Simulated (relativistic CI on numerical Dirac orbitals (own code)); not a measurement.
**Electric-dipole lines of Db LXXXVII**

These numbers are calculated, not measured: Dirac-Coulomb-Breit CI, KLI orbitals optimised for each configuration, a model potential for QED, unscaled Slater integrals (own radial code, finite nucleus).

Configurations in the expansion (outside the closed core [Ne]): 3s2 3p6 3d, 3s2 3p5 3d2, 3s 3p6 3d2, 3s2 3p6 4s, 3s2 3p6 4p, 3s2 3p6 4d, 3s2 3p5 3d 4s, 3s2 3p6 4f, 3s2 3p5 3d 4p, 3s2 3p5 3d 4d, 3s2 3p5 3d 4f, 3s 3p6 3d 4s, 3s2 3p6 5s, 3s2 3p6 5p, 3s 3p6 3d 4p, 3s2 3p6 5d, 3s2 3p6 5f, 3s2 3p6 5g, 3p6 3d2 4p, 3s 3p6 3d 4d, 3p6 3d3, 3p5 3d4, 3p5 3d3 4s, 3p6 3d2 4s, 3p5 3d2 4s2, 3p6 3d2 4d, 3p5 3d3 4d, 3p5 3d2 4s 4d. Double excitations out of closed p, d and f shells are left out; levels of such configurations are missing from the list, as are those of other unlisted configurations, and high levels can miss mixing partners. These lack a partner that the ground configuration has and come out too high: 3s2 3p5 3d 4p, 3s2 3p5 3d 4f.

```csv
λ vac (Å),Lower,Upper,A (s⁻¹),log gf,S velocity/length
1.9618,3s2 3p6 3d 2D_5/2 [2],3s2 3p5 3d 4d 2F°_7/2 [241],6.39e+14,0.47,0.98
1.9619,3s2 3p6 3d 2D_3/2 [1],3s2 3p5 3d 4d 2D°_3/2 [141],6.49e+14,0.18,0.97
1.9621,3s2 3p6 3d 2D_3/2 [1],3s2 3p5 3d 4d 2F°_5/2 [140],7.85e+14,0.43,0.97
1.9623,3s2 3p6 3d 2D_5/2 [2],3s2 3p5 3d 4d 2P°_3/2 [240],8.40e+14,0.29,0.97
1.9663,3s2 3p6 3d 2D_5/2 [2],3s2 3p5 3d 4d 2D°_5/2 [236],4.93e+14,0.23,0.96
2.0424,3s2 3p6 3d 2D_3/2 [1],3s2 3p6 4f 2F°_5/2 [112],9.28e+14,0.54,1.00
2.0427,3s2 3p5 3d2 4D°_3/2 [3],3s2 3p5 3d 4f 4F_5/2 [174],7.23e+14,0.43,0.98
2.0434,3s2 3p5 3d2 4F°_5/2 [5],3s2 3p5 3d 4f 4G_7/2 [185],1.19e+15,0.78,0.98
2.0441,3s2 3p5 3d2 4G°_9/2 [9],3s2 3p5 3d 4f 4G_9/2 [261],4.29e+14,0.43,0.99
2.0445,3s2 3p5 3d2 2G°_7/2 [6],3s2 3p5 3d 4f 2H_9/2 [182],1.49e+15,0.97,0.98
2.0451,3s2 3p5 3d2 4D°_1/2 [4],3s2 3p5 3d 4f 4F_3/2 [176],1.19e+15,0.47,0.97
2.0451,3s2 3p5 3d2 4G°_9/2 [9],3s2 3p5 3d 4f 2H_11/2 [257],7.30e+14,0.74,0.98
2.0463,3s2 3p5 3d2 4F°_5/2 [5],3s2 3p5 3d 4f 4F_5/2 [174],4.88e+14,0.26,0.97
2.0465,3s2 3p5 3d2 4D°_3/2 [3],3s2 3p5 3d 4f 2D_5/2 [168],4.09e+14,0.19,0.99
2.0470,3s2 3p5 3d2 2G°_7/2 [14],3s2 3p5 3d 4f 2H_9/2 [272],7.43e+14,0.67,0.98
2.0480,3s2 3p5 3d2 2G°_7/2 [16],3s2 3p5 3d 4f 4G_9/2 [284],7.56e+14,0.68,0.98
2.0482,3s2 3p5 3d2 2G°_9/2 [18],3s2 3p5 3d 4f 2H_11/2 [289],9.96e+14,0.88,0.98
2.0484,3s2 3p5 3d2 2H°_11/2 [12],3s2 3p5 3d 4f 2I_13/2 [264],1.05e+15,0.96,0.98
2.0529,3s2 3p5 3d2 2P°_3/2 [7],3s2 3p5 3d 4f 2P_3/2 [192],9.75e+14,0.39,0.99
2.0535,3s2 3p5 3d2 2P°_3/2 [7],3s2 3p5 3d 4f 2D_5/2 [190],8.90e+14,0.53,0.99
2.1544,3s2 3p5 3d2 4G°_11/2 [23],3s2 3p5 3d 4f 4H_13/2 [318],1.03e+15,1.00,0.98
2.1558,3s2 3p5 3d2 2F°_7/2 [28],3s2 3p5 3d 4f 2G_9/2 [342],7.40e+14,0.71,0.99
2.1564,3s2 3p5 3d2 4F°_9/2 [25],3s2 3p5 3d 4f 4G_11/2 [325],1.56e+15,1.12,0.98
2.1587,3s2 3p5 3d2 4G°_11/2 [23],3s2 3p5 3d 4f 4H_13/2 [309],6.19e+14,0.78,0.98
2.1592,3s2 3p6 3d 2D_5/2 [2],3s2 3p6 4f 2F°_7/2 [121],9.50e+14,0.73,0.99
2.1617,3s2 3p5 3d2 4G°_9/2 [9],3s2 3p5 3d 4f 2H_11/2 [199],8.04e+14,0.83,0.98
2.1635,3s2 3p5 3d2 4F°_7/2 [10],3s2 3p5 3d 4f 4F_9/2 [200],7.38e+14,0.71,0.98
2.1640,3s2 3p5 3d2 4D°_3/2 [11],3s2 3p5 3d 4f 2F_5/2 [204],6.80e+14,0.46,0.98
2.1643,3s2 3p5 3d2 4D°_5/2 [8],3s2 3p5 3d 4f 4D_7/2 [195],8.49e+14,0.68,0.98
2.1644,3s2 3p5 3d2 2F°_7/2 [26],3s2 3p5 3d 4f 2G_9/2 [315],1.01e+15,0.85,0.99
2.1648,3s2 3p5 3d2 2D°_5/2 [30],3s2 3p5 3d 4f 2F_7/2 [345],1.28e+15,0.86,0.99
2.1650,3s2 3p5 3d2 2G°_7/2 [14],3s2 3p5 3d 4f 2G_9/2 [205],4.85e+14,0.53,0.98
2.1651,3s2 3p5 3d2 4P°_5/2 [13],3s2 3p5 3d 4f 4D_7/2 [202],6.60e+14,0.57,0.98
2.1656,3s2 3p5 3d2 2H°_11/2 [12],3s2 3p5 3d 4f 2I_13/2 [201],8.20e+14,0.91,0.98
2.1678,3s2 3p5 3d2 2F°_7/2 [28],3s2 3p5 3d 4f 2G_9/2 [336],7.19e+14,0.70,0.99
2.1683,3s2 3p5 3d2 2G°_7/2 [16],3s2 3p5 3d 4f 2H_9/2 [211],7.18e+14,0.70,0.98
2.1690,3s2 3p5 3d2 2G°_9/2 [18],3s2 3p5 3d 4f 2H_11/2 [216],7.65e+14,0.81,0.98
4.9481,3s2 3p6 3d 2D_3/2 [1],3s2 3p5 3d2 2D°_3/2 [34],1.25e+14,0.26,0.92
4.9772,3s2 3p6 3d 2D_5/2 [2],3s2 3p5 3d2 2F°_7/2 [44],7.64e+13,0.36,0.92
4.9899,3s2 3p6 3d 2D_5/2 [2],3s2 3p5 3d2 2D°_5/2 [43],8.02e+13,0.25,0.92
5.1085,3s2 3p5 3d2 2H°_11/2 [12],3s 3p6 3d2 2G_9/2 [53],8.32e+13,0.51,0.96
5.1199,3s2 3p5 3d2 2G°_7/2 [6],3s 3p6 3d2 4F_5/2 [41],9.13e+13,0.33,0.96
5.1284,3s2 3p5 3d2 4G°_9/2 [9],3s 3p6 3d2 4F_7/2 [47],8.14e+13,0.41,0.96
14.139,3s2 3p6 3d 2D_5/2 [2],3s2 3p5 3d2 2D°_5/2 [30],7.64e+12,0.14,0.81
14.184,3s2 3p6 3d 2D_3/2 [1],3s2 3p5 3d2 2F°_5/2 [21],6.44e+12,0.07,0.81
```

Terms are leading LS components. Brackets give the number of a level in order of energy, since labels repeat. The list gives strong lines, with weight on those to low levels, among the lowest 400 of 2719 levels, so that lines to higher ones, which can be the strongest, are missing. Levels whose partners in the same complex of configurations lie outside the list can be far off, and so can their lines. Rates are taken at the computed energies, electric ones in the length gauge. A velocity-to-length ratio far from 1 marks an uncertain rate.

At this charge energies of transitions that change n are usually good to better than 1 %, and those within a shell (Δn = 0) to a few per cent.

LS names give the leading component of a level, which can be under half, so a name can repeat, a term be missing and a line seem to break the LS rules.

Cost: the run behind this needed 1.9 s of wall time on one thread of AMD EPYC 9R45 (Zen 5). The host was shared with other jobs, which can slow a run.
